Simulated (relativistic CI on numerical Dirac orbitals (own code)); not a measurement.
## Energy levels of Lr XIII

These numbers are calculated, not measured: Dirac-Coulomb-Breit CI, separate exchange-only KLI orbitals for each configuration, model QED (radiative potential, 1s self-energy scaled to tabulated hydrogen-like ionisation energies), unscaled Slater integrals (own radial code, finite nucleus).

Configuration list (outside the closed core [Xe] 4f14 5d10): 5f⁵6s²6p⁶, 5f⁷6s²6p⁴, 5f⁷6s6p⁵, 5f⁶6s6p⁶, 5f⁴6s²6p⁶7s, 5f³6s²6p⁶7s², 5f⁴6s²6p⁶8s. Levels of other configurations are missing.

| No. | Configuration | Term | J | E (cm⁻¹) | % | Landé g | Lifetime (s) | jj configuration (%) |
| --- | --- | --- | --- | --- | --- | --- | --- | --- |
| 1 | 5f⁷6s²6p⁴ | ¹⁰P° | 11/2 | 0.0 | 51 | 1.699 |  | 5f5/2^4 5f7/2^3 6p3/2^2 (33) |
| 2 | 5f⁷6s²6p⁴ | ⁸P° | 9/2 | 9877.8 | 32 | 1.681 | 1.31e-01 | 5f5/2^5 5f7/2^2 6p3/2^2 (36) |
| 3 | 5f⁷6s²6p⁴ | ⁸P° | 7/2 | 26873.4 | 22 | 1.740 | 1.10e-02 | 5f5/2^5 5f7/2^2 6p3/2^2 (34) |
| 4 | 5f⁷6s²6p⁴ | ⁶P° | 3/2 | 31348.1 | 34 | 1.870 |  | 5f7/2 6p3/2^2 (52) |
| 5 | 5f⁷6s²6p⁴ | ⁶F° | 11/2 | 34605.3 | 19 | 1.390 | 2.24e-03 | 5f7/2 6p3/2^2 (61) |
| 6 | 5f⁷6s²6p⁴ | ⁶P° | 5/2 | 36273.6 | 25 | 1.765 | 8.81e-02 | 5f7/2 6p3/2^2 (37) |
| 7 | 5f⁷6s²6p⁴ | ⁴F° | 9/2 | 38815.8 | 12 | 1.311 | 1.60e-03 | 5f7/2 6p3/2^2 (57) |
| 8 | 5f⁷6s²6p⁴ | ⁶P° | 7/2 | 39654.9 | 12 | 1.403 | 1.28e-02 | 5f7/2 6p3/2^2 (60) |
| 9 | 5f⁷6s²6p⁴ | ⁸S° | 7/2 | 43579.9 | 28 | 1.730 | 4.19e-03 | 5f5/2^5 5f7/2^2 6p3/2^2 (40) |
| 10 | 5f⁷6s²6p⁴ | ⁶G° | 3/2 | 43954.4 | 29 | 0.560 | 1.01e-02 | 5f5/2^5 5f7/2^2 6p3/2^2 (56) |
| 11 | 5f⁷6s²6p⁴ | ⁶G° | 5/2 | 45056.8 | 20 | 1.001 | 1.06e-02 | 5f5/2^5 5f7/2^2 6p3/2^2 (46) |
| 12 | 5f⁷6s²6p⁴ | ⁸D° | 9/2 | 46335.3 | 25 | 1.474 | 1.08e-03 | 5f5/2^5 5f7/2^2 6p3/2^2 (55) |
| 13 | 5f⁷6s²6p⁴ | ⁸P° | 7/2 | 49548.2 | 15 | 1.378 | 1.11e-02 | 5f5/2^5 5f7/2^2 6p3/2^2 (63) |
| 14 | 5f⁷6s²6p⁴ | ⁶G° | 13/2 | 49590.3 | 19 | 1.288 | 8.81e-03 | 5f5/2^5 5f7/2^2 6p3/2^2 (79) |
| 15 | 5f⁷6s²6p⁴ | ⁸K° | 21/2 | 50436.5 | 44 | 1.255 |  | 5f5/2^5 5f7/2^2 6p3/2^2 (48) |
| 16 | 5f⁷6s²6p⁴ | ⁶I° | 11/2 | 50824.4 | 12 | 1.189 | 3.93e-03 | 5f5/2^5 5f7/2^2 6p3/2^2 (72) |
| 17 | 5f⁷6s²6p⁴ | ⁸H° | 9/2 | 52140.8 | 21 | 1.205 | 4.97e-03 | 5f5/2^5 5f7/2^2 6p3/2^2 (58) |
| 18 | 5f⁷6s²6p⁴ | ⁸H° | 7/2 | 55310.7 | 15 | 1.344 | 3.97e-03 | 5f5/2^5 5f7/2^2 6p3/2^2 (44) |
| 19 | 5f⁷6s²6p⁴ | ⁸K° | 15/2 | 55544.0 | 17 | 1.211 | 1.28e-01 | 5f5/2^5 5f7/2^2 6p3/2^2 (50) |
| 20 | 5f⁷6s²6p⁴ | ⁸K° | 19/2 | 56405.5 | 36 | 1.253 | 1.35e-01 | 5f5/2^4 5f7/2^3 6p3/2^2 (45) |
| 21 | 5f⁷6s²6p⁴ | ⁸H° | 11/2 | 56774.6 | 18 | 1.199 | 7.15e-03 | 5f5/2^5 5f7/2^2 6p3/2^2 (53) |
| 22 | 5f⁷6s²6p⁴ | ⁸K° | 17/2 | 56861.4 | 26 | 1.232 | 7.17e+00 | 5f5/2^4 5f7/2^3 6p3/2^2 (41) |
| 23 | 5f⁷6s²6p⁴ | ⁶D° | 5/2 | 56937.7 | 16 | 1.593 | 2.85e-03 | 5f5/2^5 5f7/2^2 6p3/2^2 (70) |
| 24 | 5f⁷6s²6p⁴ | ⁶F° | 7/2 | 57239.6 | 14 | 1.274 | 2.36e-03 | 5f5/2^5 5f7/2^2 6p3/2^2 (60) |
| 25 | 5f⁷6s²6p⁴ | ⁸H° | 5/2 | 57634.0 | 17 | 1.239 | 3.75e-03 | 5f5/2^4 5f7/2^3 6p3/2^2 (34) |
| 26 | 5f⁷6s²6p⁴ | ⁸I° | 13/2 | 57763.0 | 15 | 1.259 | 2.07e-02 | 5f5/2^4 5f7/2^3 6p3/2^2 (54) |
| 27 | 5f⁷6s²6p⁴ | ⁴I° | 9/2 | 58801.4 | 11 | 1.149 | 2.09e-03 | 5f5/2^5 5f7/2^2 6p3/2^2 (63) |
| 28 | 5f⁷6s²6p⁴ | ⁶F° | 11/2 | 59104.6 | 20 | 1.331 | 1.96e-03 | 5f5/2^5 5f7/2^2 6p3/2^2 (45) |
| 29 | 5f⁷6s²6p⁴ | ⁶H° | 15/2 | 60009.1 | 19 | 1.241 | 1.00e+00 | 5f5/2^5 5f7/2^2 6p3/2^2 (43) |
| 30 | 5f⁷6s²6p⁴ | ⁶I° | 17/2 | 60226.1 | 31 | 1.213 | 9.62e+00 | 5f5/2^5 5f7/2^2 6p3/2^2 (64) |
| 31 | 5f⁷6s²6p⁴ | ⁴D° | 1/2 | 60271.9 | 25 | 1.185 | 2.25e-03 | 5f5/2^5 5f7/2^2 6p3/2^2 (90) |
| 32 | 5f⁷6s²6p⁴ | ⁶I° | 13/2 | 60456.3 | 16 | 1.204 | 3.88e-02 | 5f5/2^5 5f7/2^2 6p3/2^2 (43) |
| 33 | 5f⁷6s²6p⁴ | ⁶D° | 9/2 | 61481.6 | 12 | 1.334 | 3.71e-03 | 5f5/2^5 5f7/2^2 6p3/2^2 (47) |
| 34 | 5f⁷6s²6p⁴ | ⁸H° | 3/2 | 62060.1 | 19 | 1.025 | 2.16e-03 | 5f5/2^4 5f7/2^3 6p3/2^2 (46) |
| 35 | 5f⁷6s²6p⁴ | ⁴H° | 7/2 | 62423.2 | 13 | 1.146 | 2.77e-03 | 5f5/2^5 5f7/2^2 6p3/2^2 (50) |
| 36 | 5f⁷6s²6p⁴ | ⁶F° | 11/2 | 63243.6 | 19 | 1.301 | 1.80e-03 | 5f5/2^5 5f7/2^2 6p3/2^2 (57) |
| 37 | 5f⁷6s²6p⁴ | ⁶D° | 3/2 | 63821.1 | 18 | 1.532 | 2.19e-03 | 5f5/2^5 5f7/2^2 6p3/2^2 (73) |
| 38 | 5f⁷6s²6p⁴ | ⁶K° | 19/2 | 64393.1 | 31 | 1.185 | 9.08e-02 | 5f5/2^5 5f7/2^2 6p3/2^2 (69) |
| 39 | 5f⁷6s²6p⁴ | ⁶H° | 5/2 | 65223.9 | 16 | 1.109 | 2.40e-03 | 5f5/2^5 5f7/2^2 6p3/2^2 (62) |
| 40 | 5f⁷6s²6p⁴ | ⁴H° | 7/2 | 65997.3 | 13 | 1.141 | 2.12e-03 | 5f5/2^5 5f7/2^2 6p3/2^2 (35) |
| 41 | 5f⁷6s²6p⁴ | ⁶H° | 15/2 | 66527.5 | 19 | 1.278 | 3.13e-02 | 5f5/2^4 5f7/2^3 6p3/2^2 (43) |
| 42 | 5f⁷6s²6p⁴ | ⁶D° | 5/2 | 66698.4 | 17 | 1.275 | 4.08e-03 | 5f5/2^5 5f7/2^2 6p3/2^2 (53) |
| 43 | 5f⁷6s²6p⁴ | ⁶G° | 9/2 | 67655.2 | 9 | 1.253 | 1.14e-03 | 5f5/2^5 5f7/2^2 6p3/2^2 (45) |
| 44 | 5f⁷6s²6p⁴ | ⁶G° | 11/2 | 68068.8 | 13 | 1.183 | 5.11e-03 | 5f5/2^4 5f7/2^3 6p3/2^2 (53) |
| 45 | 5f⁷6s²6p⁴ | ⁶G° | 13/2 | 68947.6 | 22 | 1.334 | 1.97e-02 | 5f5/2^5 5f7/2^2 6p3/2^2 (48) |

Energies count from the lowest computed level; ° marks odd parity; lifetimes are radiative, by E1, M1, E2, M2 decay to levels of this space only; some are left blank where a channel outside the calculation adds to the decay or the decay crosses a small, uncertain gap. Filled j subshells are mostly left out of the jj labels.

The mean weight of the leading LS term, summed over parents, in these 45 levels is 21 %, and that of the leading jj configuration (from the same eigenvectors) 53 %, so jj coupling describes them better and the LS labels are nominal.

At this charge energies of transitions that change n are usually good to better than 1 %, and those within a shell (Δn = 0) to a few per cent. Terms inside the open d or f shell come out 10 to 20 % too wide with unscaled integrals. Levels and lines within the n = 5 or 6 shells can be off by up to 10 % or somewhat more, and those that change n by about 2 %, since core polarisation is missing. The computed lowest level isn't the tabulated ground level, which NIST ASD gives as 5f5 6H°5/2.

LS names give the leading component of a level, which can be under half, so a name can repeat, a term be missing and a line seem to break the LS rules.

Time and hardware: the run behind this took 24 s of wall time on one thread (processor not recorded).
